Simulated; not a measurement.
Relaxation path of MnO2Cl3 (start shape: square pyramidal, Cl at the apex, trans Cl/O, Cl/O). Method: PBE0-D3(BJ)/def2-TZVP, restricted as run.

```xyz
6

Mn    -0.0890    -0.0890    -0.1032
Cl    -0.0890    -0.0890     2.2254
Cl     2.1887    -0.0890    -0.5873
Cl    -0.0890     2.1887    -0.5873
O     -1.8327    -0.0890    -0.4738
O     -0.0890    -1.8327    -0.4738
```
Charge 0, spin multiplicity 1.

Energy above the end point at the optimiser's evaluations (trial steps that it rejected included):

(evaluation, kcal/mol): (1, 66.96); (2, 16.44); (3, 7.33); (4, 0.70); (5, 0.34); (6, 0.00); (7, 0.00); (8, 0.00)

Distances along the way (Å):

```tsv
evaluation	Mn1–Cl2	Mn1–O5	Mn1–O6
1	2.33	1.78	1.78
2	2.14	1.67	1.67
3	1.99	1.50	1.50
5	2.08	1.55	1.55
6	2.07	1.55	1.55
8	2.07	1.55	1.55
```

Outcome: the intended bonds are there, in a shape that is square pyramidal, Cl at the apex; first-order saddle, 178i cm⁻¹ (Cs). The symmetry of the start probably held the run here.
